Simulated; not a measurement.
The numbers below are computed, except where a source is named.
Species: Sb+. Configuration: [Kr] 4d10 5s2 5d2 (not the ground configuration).

Level of theory: scalar-relativistic Kohn-Sham, RPBE, spin-polarised, spherical densities, finite nucleus; open shells are filled with parallel spins first (spin-orbit coupling, left out, can overturn this in heavy ions); Fermi nuclear charge, rms radius 4.6802 fm (a radial shooting solver on a logarithmic mesh with Libxc functionals).

Energy parts (hartree):
part                        energy
total                  -6480.63879
kinetic                 6777.77445
electron-nucleus      -15647.09804
Hartree                 2558.68770
exchange-correlation    -170.00290

Orbitals (lengths in bohr, moments of r in powers of bohr; <r^-3> diverges for s and p1/2):
orbital  occ.  eigenvalue (hartree)  <r^-3>      <r>   <1/r>      <r^4>
1s up       1             -1114.254       -  0.02842   54.32  3.124e-06
1s down     1             -1114.254       -  0.02842   54.32  3.124e-06
2s up       1             -170.0193       -   0.1226   12.42  0.0005397
2s down     1             -170.0184       -   0.1226   12.42  0.0005397
2p up       3             -152.6778    5036   0.1071   11.92  0.0003889
2p down     3             -152.6771    5036   0.1071   11.92  0.0003889
3s up       1             -33.76992       -   0.3305   4.424    0.02375
3s down     1             -33.76955       -   0.3305   4.424    0.02374
3p up       3             -28.11704   942.9   0.3287   4.209    0.02507
3p down     3             -28.11659   942.8   0.3287   4.209    0.02507
3d up       5             -19.49705   129.8   0.3054   3.977    0.02249
3d down     5             -19.49630   129.8   0.3054   3.977    0.02249
4s up       1              -6.00982       -   0.7908   1.757     0.7407
4s down     1              -6.00781       -   0.7909   1.757     0.7409
4p up       3              -4.28029   174.2   0.8518   1.600      1.054
4p down     3              -4.27852   174.1   0.8519   1.600      1.054
4d up       5              -1.76546   17.09    1.022   1.300      2.672
4d down     5              -1.76357   17.10    1.021   1.301      2.640
5s up       1              -0.92169       -    2.103  0.6166      37.86
5s down     1              -0.90067       -    2.075  0.6264      35.69
5d up       2              -0.22327  0.8148    4.078  0.3057      583.7

The highest occupied level is 5d up at -6.076 eV. Summed over all electrons, <r^2> = 68.76 bohr^2, which gives a Langevin (diamagnetic) susceptibility term of -54.5 x 10^-6 cm^3/mol. Spin moment in Bohr magnetons: 2. The electron density at the nucleus is 2.153e+05 e/bohr^3 (large components only).

The run behind this needed 0.24 s of wall time on one thread (processor not recorded).
